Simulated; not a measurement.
Results of a calculation; reference values are marked as such.
The rubidium ion Rb3+, 34 electrons, occupied as [Ar] 3d10 4s1 4p4 5s1 (not the ground configuration).

Code: a radial shooting solver on a logarithmic mesh with Libxc functionals. Model: scalar-relativistic Kohn-Sham, exchange-only r2SCAN, spin-polarised, spherical densities, finite nucleus; open shells are filled with parallel spins first (spin-orbit coupling, left out, can overturn this in heavy ions); meta-GGA in the generalised Kohn-Sham scheme; Fermi nuclear charge, rms radius 4.2036 fm.

Energy parts (hartree):
total: -2975.79916
kinetic: 3049.45524
electron-nucleus: -7122.19504
Hartree: 1194.99519
exchange: -98.05456

Orbitals (lengths in bohr, moments of r in powers of bohr):
orbital  occ.  eigenvalue (hartree)   <1/r>       <r^4>
1s up       1             -555.5322   37.87  0.00001237
1s down     1             -555.5123   37.87  0.00001237
2s up       1             -75.99355   8.451    0.002397
2s down     1             -75.98724   8.451    0.002397
2p up       3             -67.46670   8.242    0.001735
2p down     3             -67.45207   8.241    0.001735
3s up       1             -12.81931   2.819      0.1392
3s down     1             -12.79670   2.817      0.1379
3p up       3             -10.04304   2.660      0.1636
3p down     3             -10.01628   2.660      0.1606
3d up       5              -5.46903   2.392      0.2343
3d down     5              -5.43487   2.401      0.2210
4s up       1              -2.67234  0.9769       6.614
4s down     0              -2.40374  0.9709       7.033
4p up       3              -1.98379  0.8691       10.68
4p down     1              -1.74286  0.8492       11.74
4d up       0              -1.01039  0.6412       40.09
4d down     0              -0.83632  0.6077       47.31
5s up       1              -0.87329  0.4087       175.7
5s down     0              -0.72443  0.4050       210.5
5p up       0              -0.68700  0.3700       264.4

The highest occupied level is 5s up at -23.763 eV. The configuration is held as typed, so some empty levels lie below it. The electron density at the nucleus is 5.573e+04 e/bohr^3 (large components only).

The calculation behind this took 0.19 s of wall time on one thread (processor not recorded).
